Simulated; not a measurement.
Task: Pu56+, configuration [Kr] 4d2. Method: Dirac Kohn-Sham, exchange-only PBE, spin-unpolarised, spherical densities, finite nucleus; open shells fill j = l - 1/2 first; Fermi nuclear charge, rms radius 5.8948 fm; computed with a radial shooting solver on a logarithmic mesh with Libxc functionals.

Spin-orbit splittings of the eigenvalues, e(l+1/2) - e(l-1/2), with zeta = 2 splitting/(2l+1) and mean radii in bohr:

| shell | occ. | splitting (eV) | zeta (eV) | <r> j=l-1/2 | <r> j=l+1/2 |
|---|---|---|---|---|---|
| 2p | 6 | 4266 | 2844 | 0.04410 | 0.05457 |
| 3p | 6 | 1019 | 679.3 | 0.1319 | 0.1497 |
| 3d | 10 | ? | ? | 0.1287 | 0.1340 |
| 4p | 6 | 339.3 | 226.2 | 0.2783 | 0.3045 |
| 4d | 2 | 69.19 | 27.68 | 0.2909 | 0.2979 |

Estimate the 3d splitting.

Result: 206.5 eV (zeta = 82.62 eV).

Time and hardware: the calculation behind this needed 0.12 s of wall time on one thread (processor not recorded).
